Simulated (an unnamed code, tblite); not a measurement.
Cost and result up the ladder for CuCp(PH3) (C₅H₈CuP) (15 atoms). Total charge 0; singlet. Geometry: r2SCAN-D4/def2-SVP.

Cartesian coordinates in Å:
```
Cu -0.514 0.030 -0.011
C 1.370 0.518 -1.020
C 1.276 -0.900 -0.869
C 1.222 -1.192 0.529
C 1.284 0.045 1.241
C 1.375 1.102 0.284
H 1.450 1.058 -1.964
H 1.271 -1.632 -1.677
H 1.170 -2.186 0.974
H 1.286 0.161 2.326
H 1.459 2.166 0.510
P -2.614 0.170 -0.066
H -3.411 -0.315 1.012
H -3.365 -0.462 -1.100
H -3.260 1.437 -0.169
```

The unnamed code on 2 threads of AMD EPYC 7R13 on a shared host and a share (18 GiB) of an NVIDIA H100 80GB HBM3; xTB runs through tblite. Times are rough, summed over both states, and most runs start from the orbitals of an earlier one. PBE0-D4/def2-TZVP serves as the yardstick here, not as an exact answer. The other state is a triplet.

The xTB rows come from tblite.

xTB has no spin-polarisation term.

| level | functions | wall time | vertical triplet (eV) | difference from PBE0-D4/def2-TZVP (eV) |
| --- | --- | --- | --- | --- |
| GFN2-xTB | 46 | - | 3.93 | -0.53 |
| GFN1-xTB | 54 | - | 4.83 | 0.37 |
| PBE0-D4/def2-TZVP | 285 | 16 s | 4.46 | 0.00 |
| PBE-D4/def2-TZVP | 285 | 17 s | 4.35 | -0.11 |
| r2SCAN-D4/def2-TZVP (with forces) | 285 | 21 s | 4.31 | -0.14 |
